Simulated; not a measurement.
Neutral actinium inside a hard spherical wall (all orbitals vanish at R), configuration held at [Rn] 6d1 7s2 and not refilled when levels cross. Method: scalar-relativistic Kohn-Sham, r2SCAN, spin-polarised, spherical densities, finite nucleus; open shells are filled with parallel spins first (spin-orbit coupling, left out, can overturn this in heavy ions); meta-GGA in the generalised Kohn-Sham scheme; Fermi nuclear charge, rms radius 5.6697 fm; computed with a radial shooting solver on a logarithmic mesh with Libxc functionals. Eigenvalues in eV for spin up, with the zero of energy where the potential of the charges vanishes at infinity; a dash marks a level that is unbound or too diffuse for the functional's potential to be trusted. A positive occupied level is held by the wall or, in an anion where self-interaction has pushed it up, behind a barrier. The pressure on the wall is -dE/dV.

R (bohr)	E (hartree)	kinetic (hartree)	e(6s)	e(6p)	e(7s)	e(6d)	e(7p, empty)	e(7d, empty)	pressure (GPa)
free	-25694.5416	29796.881	-41.652	-20.991	-4.213	-2.433	-1.141	-	0
12	-25694.5411	29796.887	-41.604	-20.945	-4.180	-2.394	-1.024	2.331	0.00885
10	-25694.5376	29796.917	-41.420	-20.770	-4.047	-2.245	-0.706	3.733	0.0885
8	-25694.5147	29797.066	-40.718	-20.108	-3.452	-1.659	0.498	7.086	0.918
7	-25694.4729	29797.286	-39.915	-19.365	-2.606	-0.941	2.074	10.573	3.07
6	-25694.3641	29797.787	-38.551	-18.129	-0.744	0.426	5.316	16.762	11.2
4	-25692.9923	29803.574	-30.897	-10.924	16.723	10.647	31.010	55.034	289
1.5	-25565.0600	30203.063	218.88	293.62	682.49	390.85	774.04	872.03	360000

Cost: 8 timed runs behind this took 0.26 to 0.42 s of wall time each (median 0.28 s), on one thread (processor not recorded).
